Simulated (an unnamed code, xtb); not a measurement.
One start relaxed at several levels (xtb for GFN2-xTB, else the unnamed code in def2-TZVP with def2 ECPs; the unnamed code runs unrestricted): PbF3, start shape: trigonal planar.

```xyz
4

Pb     0.0000     0.0000     0.0000
F     -0.1105     1.5409    -1.4144
F     -1.6672    -0.4579     1.1822
F      1.7777    -1.0829     0.2321
```
Charge 0, spin multiplicity 2.

The start has about D3h symmetry, which a relaxation tends to keep; saddle points are then followed down their imaginary modes, and whether a run stops on one can hang on numerical noise. Bonds are judged by distance (1.2 times the sum of covalent radii, 1.32 for bridging hydrogen, 1.5 where pieces are held stiffly; atoms across a flat four-ring of two O, N, S or halogen bridges, and doubly bridged s-block atoms, are not joined).

The multiplicity alone is fixed; the levels may sit in different spatial states.

| level | first stationary point | lowering from it (kcal/mol) | final structure | point group | F–Pb bonds (Å) | lowest mode (cm⁻¹) | rough cost (core-s, shared machine) |
|---|---|---|---|---|---|---|---|
| GFN2-xTB | first-order saddle, 68i cm⁻¹ | 2.7 | same bonds, pyramidal, angles summing to 318° | C3v | 2.149 | 75 | - |
| B3LYP (VWN5)-D3(BJ) | ? | ? | ? | C3v | ? | ? | 200 |

Problem. Estimate the withheld B3LYP (VWN5)-D3(BJ) entries.

Solution. 
- B3LYP (VWN5)-D3(BJ), first stationary point: first-order saddle, 98i cm⁻¹
- B3LYP (VWN5)-D3(BJ), lowering from it (kcal/mol): 4.5
- B3LYP (VWN5)-D3(BJ), final structure: same bonds, pyramidal, angles summing to 324°
- B3LYP (VWN5)-D3(BJ), F–Pb bonds (Å): 2.054
- B3LYP (VWN5)-D3(BJ), lowest mode (cm⁻¹): 106

Spin–orbit coupling is left out, which matters for heavy atoms.
GFN2-xTB: This xTB method has no spin polarisation; the multiplicity only sets the occupations.
B3LYP (VWN5)-D3(BJ): At the end point <S²> = 0.76.
